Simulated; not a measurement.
Reactions of CH$_{3}$AlF$_{2}$Si (`F[CH]1[SiH2][Al]1[F]`).

Isolated molecules relaxed with PBE0-D4/def2-TZVP; ΔE leaves out vibrations. CCSD(T)/CBS is the MP2 limit (def2-TZVPP, def2-QZVPP) plus CCSD(T) − MP2 in def2-TZVPP, frozen cores. This one scheme is used for every species, atoms too. DFT in def2-TZVPP. B3LYP here is the variant with VWN-RPA as its local correlation; programs differ in this. Open shells (•) are unrestricted, without spin–orbit coupling. Spin–orbit coupling would lower the free atoms: a little for Al, C, F, Si. One conformer a species, not always the lowest.

```tsv
reaction	MP2/CBS(def2) (kJ/mol)	HF/CBS(def2) (kJ/mol)	B3LYP-D4 (kJ/mol)
`F[CH]1[SiH2][Al]1[F]` → `F[C@@H]1[AlH][Si@@H]1F`	62	52	59
`F[CH]1[SiH2][Al]1[F]` + H₂ → `[F][Al]1[CH2][SiH2]1` + H–F	-149	-149	-124
`F[CH]1[SiH2][Al]1[F]` → Al• + C• + 2 F• + 3 H• + Si•	2761	1888	2658
`F[CH]1[SiH2][Al]1[F]` + H₂S → `F[CH]1[SiH2][Al]1[SH]` + H–F	58	78	67
```

**Question.** Give the CCSD(T)/CBS values in the same order. (Estimate.)

**Answer.** The program gave: 60, -142, 2684, 61 kJ/mol.

Largest T1 diagnostic: 0.018, for Al•.

Wall times of runs on species here (2 to 8 atoms): CCSD(T)/def2-QZVPP single point (3 runs), 0.15 to 8 s each; PBE0-D4/def2-TZVP vibrational analysis (6 runs), 0.15 s to 4.6 min each. They ran on 2 threads of various Arm Neoverse and Intel Xeon processors (where recorded). Some hosts were shared, so the times are rough. The program was a development build.
